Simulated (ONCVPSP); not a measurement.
**Br (Z = 35): ONCV pseudisation with PBE, scalar-relativistic reference atom.**

* Element: bromine
* Generator: ONCVPSP 4.0.1
* Type: optimised norm-conserving Vanderbilt (ONCV)
* Functional: PBE
* Relativity: scalar-relativistic
* Frozen core: [Ne] 3s2
* Valence charge: 23
* Reference configuration: 3p6 3d10 4s1.75 4p5.25
* Partial waves: 4s: rc 1.15 bohr, ncon 4, nbas 8, qcut 6.7 1/bohr, 2 projectors, debl 3.6 Ha; 3p+4p: rc 0.75 bohr, ncon 3, nbas 8, qcut 15 1/bohr, 2 projectors; 3d: rc 0.85 bohr, ncon 4, nbas 8, qcut 22.4 1/bohr, 2 projectors, debl 0.5 Ha
* Local potential: polynomial inside 0.50 bohr (lpopt 5, dvloc0 0 Ha)
* Core correction: Teter function fitted to the true core (icmod 2), fcfact 0.5

All-electron outer shells of the reference configuration (PBE, scalar-relativistic, ld1.x):

```tsv
shell	level (eV)	outermost node (bohr)	outermost maximum (bohr)
2p	-1528.96	–	0.13
3s	-238.48	0.23	0.48
3p	-173.89	0.21	0.48
3d	-67.11	–	0.43
4s	-20.34	0.67	1.41
4p	-8.01	0.70	1.66
```

Question: Is a potential produced?

Answer: No. ONCVPSP 4.0.1 stopped with "optimize: ERROR ps0norm > uunorm, code will stop": the continuity conditions at rc already need more norm inside rc than the all-electron wave has, so norm conservation cannot be met. It happened in the s channel.

Time and hardware: the ONCVPSP run behind this lasted 0.3 s of wall time on one thread (processor not recorded).
